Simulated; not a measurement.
All-electron atom: Th I in [Rn] 6d2.5 7s1.5 (fractional occupations, a model configuration). Method: non-relativistic Kohn-Sham, PBEsol, spin-unpolarised, spherical densities, point nucleus; relativity is left out, which matters for an element this heavy; computed with a radial shooting solver on a logarithmic mesh with Libxc functionals.

Normalised radial functions P(r) = r R(r), r in bohr:

```
   r/bohr * 6p, o 7s (the largest magnitude, 0.848, reaches the edge; | marks zero, & curves that meet)
 0.002045                             *o
 0.002839                             *o
  0.00391                             *o
 0.005428                             |&
 0.007475                             |&
  0.01038                             |o*
  0.01429                             |o*
  0.01984                             o   *
  0.02732                            o|    *
  0.03792                           o |    *
  0.05222                           o |  *
   0.0725                            &|
  0.09984                       *     | o
   0.1386                       *     |  o
   0.1909                             o*
   0.2649                          o  |        *
   0.3649                           o |     *
   0.5065                     *       |  o
   0.6975               *             |    o
   0.9683                           o *
    1.333                     o       |                    *
    1.851                         o   |                          *
    2.549                             |       o         *
    3.539                             |      *        o
    4.873                             |*              o
    6.765                             *        o
    9.316                             *  o
    12.93                             *o
```

6p: eigenvalue -22.062 eV, 4 radial nodes at r = 0.0674, 0.186, 0.426, 0.967 bohr, <r> = 1.94 bohr, 90 % of the charge inside 2.79 bohr. 7s: eigenvalue -3.249 eV, 6 radial nodes at r = 0.0213, 0.0789, 0.194, 0.420, 0.892, 2.06 bohr, <r> = 4.71 bohr, 90 % of the charge inside 6.86 bohr.

Time and hardware: the run behind this took 0.19 s (wall time) on one thread (processor not recorded).
